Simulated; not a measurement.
The numbers below are computed, except where a source is named.
Question: These are the eigenvalues of the occupied orbitals of an atom or ion with whole-number occupations (hartree). Level of theory: scalar-relativistic Kohn-Sham, PBE, spin-unpolarised, spherical densities, finite nucleus; Fermi nuclear charge, rms radius of each element as measured or else 0.836 A^(1/3) + 0.57 fm (a radial shooting solver on a logarithmic mesh with Libxc functionals).

orbital  eigenvalue
1s        -4571.043
2s        -927.7700
2p        -779.6942
3s        -295.4818
3p        -254.3686
3d        -220.2668
4s        -127.8503
4p        -113.2484
4d        -99.82950
5f        -52.19396

Which element is it, and in what charge state? The configuration may be excited.

Answer: Z = 94, plutonium, charge +47: Pu47+ in [Kr] 4d10 5f1. The list shows which subshells hold electrons but not how many an open one holds; the 1s level, -4571 hartree, gives Z - s = 95.6 by -(Z - s)^2/2, which with screening and relativity narrows Z to a few neighbours, and the depths of the outer levels then fix element, charge and occupations together.

Timing: the run behind this took 0.09 s of wall time on one thread (processor not recorded).
